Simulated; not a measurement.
Lu IV, configuration [Xe] 4f14.

Calculated with a radial shooting solver on a logarithmic mesh with Libxc functionals: scalar-relativistic Kohn-Sham, r2SCAN, spin-unpolarised, spherical densities, finite nucleus; meta-GGA in the generalised Kohn-Sham scheme; Fermi nuclear charge, rms radius 5.37 fm.

Energy parts (hartree):
total: -14561.5325
kinetic: 15907.6703
electron-nucleus: -35815.0813
Hartree: 5645.9046
exchange-correlation: -300.0260

Orbitals (lengths in bohr, moments of r in powers of bohr; r(max) is where P^2 peaks):
\begin{tabular}{lrrrrr}
orbital & occ. & eigenvalue (hartree) & r(max) & <1/r> & <r> \\ \hline
1s & 2 & -2327.679 & 0.01213 & 82.19 & 0.01932 \\
2s & 2 & -397.9397 & 0.06928 & 19.20 & 0.08182 \\
2p & 6 & -350.1085 & 0.05660 & 17.56 & 0.07292 \\
3s & 2 & -91.27020 & 0.1955 & 7.108 & 0.2124 \\
3p & 6 & -76.84553 & 0.1930 & 6.597 & 0.2121 \\
3d & 10 & -59.50352 & 0.1576 & 6.235 & 0.1925 \\
4s & 2 & -19.13619 & 0.4463 & 2.994 & 0.4782 \\
4p & 6 & -14.38325 & 0.4672 & 2.731 & 0.5079 \\
4d & 10 & -8.15216 & 0.4812 & 2.417 & 0.5479 \\
5s & 2 & -3.28147 & 1.044 & 1.133 & 1.169 \\
5p & 6 & -2.16564 & 1.190 & 0.9523 & 1.365 \\
4f & 14 & -1.32825 & 0.4701 & 1.835 & 0.7142 \\
5d & 0 & -0.89730 & 1.618 & 0.6386 & 1.999 \\
6s & 0 & -0.84827 & 2.649 & 0.4414 & 2.900 \\
\end{tabular}

The highest occupied level is 4f at -36.143 eV. The electron density at the nucleus is 1.176e+06 e/bohr^3 (large components only). For comparison, the ionisation energy in NIST's Atomic Spectra Database is 45.25 eV (semi-empirical). In exact Kohn-Sham theory the highest level is minus the ionisation energy, but local and semilocal functionals leave it too shallow, through self-interaction and a potential that decays too fast; potentials with the right tail come closer.

Timing: the calculation behind this took 0.16 s on one thread (processor not recorded).
